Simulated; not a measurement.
`C[CH]([SiH3])[SnH3]`, relaxed with RKS PBE-D4/def2-SVP from a rough embedded geometry. The force threshold is 0.03 eV/Å; the program also tests the step.

The species carries charge 0 and has multiplicity 1. Sn: def2 effective core potential.

Start:

```xyz
14

C     1.428   -0.236    0.570
C     0.342    0.422   -0.179
Si   -0.914    1.059    1.006
Sn   -0.638   -0.997   -1.433
H     1.987    0.472    1.237
H     2.257   -0.611   -0.151
H     1.111   -1.097    1.190
H     0.713    1.264   -0.737
H    -0.312    2.100    1.938
H    -1.479   -0.022    1.823
H    -2.027    1.731    0.272
H    -1.916   -0.187   -2.324
H    -1.166   -2.334   -0.563
H     0.614   -1.563   -2.649
```

Task: How much energy does the relaxation release, and in how many steps? (An estimate is asked.)

Result: The calculation gave: 33.85 kJ/mol, in 4 steps.

Task: Which bonds change most? (Estimate.)

Result: Computed: Sn4–H14 from 1.835 to 1.733 Å; C1–C2 from 1.474 to 1.538 Å; C2–Sn4 from 2.132 to 2.195 Å; C2–Si3 from 1.841 to 1.894 Å.

Task: Give the relaxed structure. (Best estimate.)

Result: The calculation gave: 
```xyz
14

C     1.528   -0.250    0.572
C     0.322    0.397   -0.131
Si   -0.961    1.119    1.061
Sn   -0.620   -1.010   -1.526
H     2.056    0.476    1.229
H     2.277   -0.634   -0.151
H     1.230   -1.105    1.215
H     0.665    1.231   -0.783
H    -0.322    2.124    1.989
H    -1.575    0.034    1.910
H    -2.068    1.803    0.302
H    -1.906   -0.260   -2.407
H    -1.231   -2.374   -0.654
H     0.605   -1.551   -2.627
```
